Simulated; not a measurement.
Values are calculated unless marked as measured or tabulated.
All-electron atom: Rf2+ in [Hg] 5f14 6p4 7s2 6f2 (not the ground configuration). Code: a radial shooting solver on a logarithmic mesh with Libxc functionals. Model: scalar-relativistic Kohn-Sham, LDA (Slater exchange, Perdew-Wang correlation), spin-polarised, spherical densities, finite nucleus; open shells are filled with parallel spins first (spin-orbit coupling, left out, can overturn this in heavy ions); Fermi nuclear charge, rms radius 5.95 fm (estimated from 0.836 A^(1/3) + 0.57 fm).

Normalised radial functions P(r) = r R(r), r in bohr:

r	7s up
0.001289	0.0518
0.00179	0.0596
0.002484	0.0663
0.003449	0.0700
0.004787	0.0679
0.006646	0.0562
0.009226	0.0314
0.01281	-0.0080
0.01764	-0.0550
0.02448	-0.0945
0.03399	-0.0943
0.04718	-0.0278
0.06549	0.0844
0.09092	0.1406
0.1262	0.0312
0.1752	-0.1609
0.2432	-0.1378
0.3376	0.1544
0.4687	0.2443
0.6507	-0.1295
0.9032	-0.4137
1.254	-0.0943
1.741	0.5155
2.416	0.7574
3.354	0.5015
4.656	0.1657
6.464	0.0240
8.973	0.0012
12.46	0.0000

7s up: eigenvalue -28.004 eV, 6 radial nodes at r = 0.0121, 0.0514, 0.133, 0.288, 0.594, 1.32 bohr, <r> = 2.55 bohr, 90 % of the charge inside 3.61 bohr.

The calculation behind this took 0.35 s of wall time on one thread (processor not recorded).
